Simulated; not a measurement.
```xyz
10

Si    0.9184    0.8821   -1.2763
S    -0.3138    1.9095    0.1090
Ge   -2.0440    0.4189    0.2884
C    -0.2195   -1.5617    2.2364
N    -0.8165   -0.9722    1.4619
H     0.2355    0.6732   -2.5791
H     1.3391   -0.4457   -0.7481
H     2.1484    1.6909   -1.5080
H    -1.5925   -0.4855   -0.9455
H     0.3448   -2.1095    2.9612
```

Charge 0, multiplicity 1. The bonds changed during the relaxation, so this is another structure than the one it started from.

List the PBE/def2-TZVPP orbital energies in eV. (Best estimate.)

Computed: Occupied: -10804.27, -2394.94, -1779.53, -1337.56, -1191.04, -1190.98, -1190.94, -382.71, -271.75, -207.90, -162.09, -154.02, -153.96, -153.87, -137.22, -113.67, -113.51, -113.38, -93.98, -93.94, -93.93, -29.44, -29.39, -29.29, -29.21, -29.16, -24.57, -17.23, -16.17, -13.42, -12.42, -10.56, -10.54, -10.25, -8.28, -8.17, -8.07, -6.68, -5.79, -5.39. Lowest empty: -2.29, -2.23, -1.22, -0.44, 0.00, 0.10, 0.73, 0.93.
